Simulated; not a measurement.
Three-fold rotor about C1–Sn2 in CH6Sn (SMILES [CH3][SnH3]); single points on GFN2-xTB geometries with the dihedral held.
Staggered geometry (60°) (charge 0, multiplicity 1):
```xyz
8

C     -1.157    -0.082     0.011
Sn     0.984     0.051    -0.012
H     -1.568     0.547     0.792
H     -1.472    -1.103     0.192
H     -1.568     0.240    -0.939
H      1.644    -0.434     1.430
H      1.499     1.603    -0.287
H      1.645    -0.901    -1.198
```

Cores are frozen in the correlated methods. Filled d and f shells under p-block atoms count as core. CBS: X⁻³ extrapolation of the correlation energy, Hartree–Fock from the larger set. MP2 and its Hartree–Fock in def2-QZVPP are density fitted.

Programs: an electronic-structure code (Gaussian orbitals). Each number belongs to the level named beside it. In def2 rows elements past Kr take small-core potentials, without spin–orbit coupling.

Energies above the staggered point (kcal/mol):

```
dihedral (°)  PBE/def2-TZVPP  MP2/CBS(def2-TZVPP, def2-QZVPP) + ΔCCSD(T)/def2-TZVPP
------------  --------------  -----------------------------------------------------
0                      0.479                                                  0.540
20                     0.356                                                  0.397
40                     0.116                                                  0.126
60                     0.000                                                  0.000
80                     0.116                                                  0.126
100                    0.356                                                  0.397
120                    0.479                                                  0.540
```

Moments of inertia of the two ends about the bond: 3.117 and 7.178 u Å².

Fit V = V₃/2 (1 − cos 3φ) + V₆/2 (1 − cos 6φ), φ counted from the staggered point, and estimate the harmonic torsional frequency.


V₃ is the energy at φ = 60°; at φ = 20° (mean of both sides) V = 0.25 V₃ + 0.75 V₆. The reduced moment I₁I₂/(I₁ + I₂) = 2.173 u Å² gives F = 16.8576/I = 7.757 cm⁻¹ (a rough rule where the frame isn't a symmetric top). Near the minimum V = kφ²/2 with k = (9V₃ + 36V₆)/2, and ω = √(2Fk), with 1 kcal/mol = 349.755 cm⁻¹.
- PBE/def2-TZVPP: V₃ = 0.48, V₆ = -0.004 kcal/mol, k = 726 cm⁻¹/rad², ω = 106 cm⁻¹
- MP2/CBS(def2-TZVPP, def2-QZVPP) + ΔCCSD(T)/def2-TZVPP: V₃ = 0.54, V₆ = -0.012 kcal/mol, k = 777 cm⁻¹/rad², ω = 110 cm⁻¹

Measured: V3 of the three-fold top 227 ± 10 cm⁻¹ = 0.65 kcal/mol [Ozier and Moazzen-Ahmadi, CRC Handbook].

The program is a first-principles code.
